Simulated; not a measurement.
Values are calculated unless marked as measured or tabulated.
Effect of the nuclear size on the californium ion Cf+, [Rn] 5f10 7s1. Level of theory: Dirac Kohn-Sham, PBE, spin-unpolarised, spherical densities, finite nucleus; open shells are shared between the two j in proportion to 2j + 1; Fermi nuclear charge, rms radius 5.84 fm (a radial shooting solver on a logarithmic mesh with Libxc functionals). The rms radius is varied about that value; shifts are against it.

rms radius (fm)  total energy shift (eV)  density at nucleus (e/bohr^3)  1s1/2 shift (meV)  2s1/2 shift (meV)  5p1/2 shift (meV)  6s1/2 shift (meV)  6p1/2 shift (meV)  7s1/2 shift (meV)  7p1/2 (empty) shift (meV)
4.8852                              -200                      1.156e+07             -75900             -13700              -19.3              -46.6              -1.67              -4.12                      0.570
5.4345                             -86.9                      1.078e+07             -33000              -5940              -8.42              -20.3             -0.727              -1.79                      0.247
5.8435                                 0                      1.028e+07              0.000              0.000              0.000              0.000              0.000              0.000                      0.000
6.3344                               107                      9.744e+06              40600               7310               10.4               24.9              0.904               2.20                     -0.304
7.2401                               312                      8.919e+06             118000              21300               30.5               72.6               2.66               6.42                     -0.883

Slopes of the eigenvalues against <r^2> in GHz/fm^2, as finite differences over the two radii next to the reference (eigenvalue slopes, not the field-shift constants of lines): 1s1/2 1680000, 2s1/2 303000, 5p1/2 430, 6s1/2 1030, 6p1/2 37.2, 7s1/2 91.2, 7p1/2 (empty) -12.6.

Time and hardware: 5 timed runs behind this took 0.17 to 0.18 s of wall time each (median 0.18 s), on one thread (processor not recorded).
